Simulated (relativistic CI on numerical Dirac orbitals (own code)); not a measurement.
Radial Dirac CI calculation of Ra44+.

Command:

```sh
python run_levels.py task.json out
```

Input:

```
atom Ra  Z=88  charge=44  electrons=44
nucleus A=226  rms_radius_fm=5.7211
hamiltonian dirac-coulomb  breit=off  qed=on  c_scale=1
orbitals kli  potential=per-configuration
slater_scale 1
correlation none
mixing on
grid step=0.0125 r_max=3.3
scf mixing=0.4 start=green max_iterations=150 tolerance=2e-08 node_fill=0.05
configurations
  [Kr] 4d8
  [Kr] 4d7 4f
end
```

Output:

```
SCF 1: [Kr] 4d8
 iter      energy (Ha)   residual   last orbital (Ha)
    1    -23480.421266   7.97e+00   -139.00620
    2    -23692.420475   4.39e+00   -112.82020
    3    -23780.811982   2.18e-01    -86.26540
    4    -23781.072688   1.39e-01    -86.94161
    5    -23781.153955   1.31e-03    -86.07674
    6    -23781.154058   1.98e-04    -86.07556
    7    -23781.154067   4.73e-06    -86.07402
    8    -23781.154067   6.48e-07    -86.07402
    9    -23781.154067   2.75e-07    -86.07402
   10    -23781.154067   6.82e-10    -86.07402
SCF 2: [Kr] 4d7 4f
 iter      energy (Ha)   residual   last orbital (Ha)
    1    -23466.850736   7.97e+00   -131.50990
    2    -23680.982212   4.39e+00   -103.47525
    3    -23769.955311   2.26e-01    -75.97046
    4    -23770.246464   1.52e-01    -76.67573
    5    -23770.345686   1.92e-03    -75.75668
    6    -23770.345810   3.06e-04    -75.75143
    7    -23770.345814   1.41e-05    -75.75040
    8    -23770.345814   1.92e-06    -75.75050
    9    -23770.345814   5.87e-07    -75.75049
   10    -23770.345814   2.59e-09    -75.75049
orbital energies (Ha): 3p3/2 -210.2968  3d3/2 -191.9317  3d5/2 -186.4880  4s -109.0270  4p1/2 -103.8849  4p3/2 -95.8258  4d3/2 -87.7219  4d5/2 -86.0740
configuration averages (Ha): Dirac-Coulomb, Breit, QED
  4d8                         -23781.154067    0.000000   22.270799
  4d7 4f                      -23770.345814    0.000000   22.269757
levels: no., configuration, term, J, E (cm-1), weight
   1 4d8                    3F   4                0.0  0.86
   2 4d8                    1D   2            35970.0  0.49
   3 4d8                    1S   0           119262.7  0.50
   4 4d8                    3F   3           345440.8  1.00
   5 4d8                    3P   2           384985.4  0.51
   6 4d8                    3P   1           402242.0  1.00
   7 4d8                    1G   4           409662.0  0.86
   8 4d8                    3F   2           722679.3  0.61
   9 4d8                    3P   0           823795.0  0.50
  10 4d7 4f                 3G*  4          2071992.4  0.29
  11 4d7 4f                 5G*  5          2084154.4  0.31
  12 4d7 4f                 3P*  2          2098966.9  0.26
  13 4d7 4f                 3F*  3          2102390.3  0.23
  14 4d7 4f                 3F*  2          2110885.9  0.47
lowest total energy -23760.298065 Ha
end: converged
```

Against the reference input this run has: Breit term off. The reference run ends at -23728.848148 Ha with Breit and QED terms.

Run time about 0.29 s of CPU on one thread of Intel Xeon Platinum 8375C (shared host).
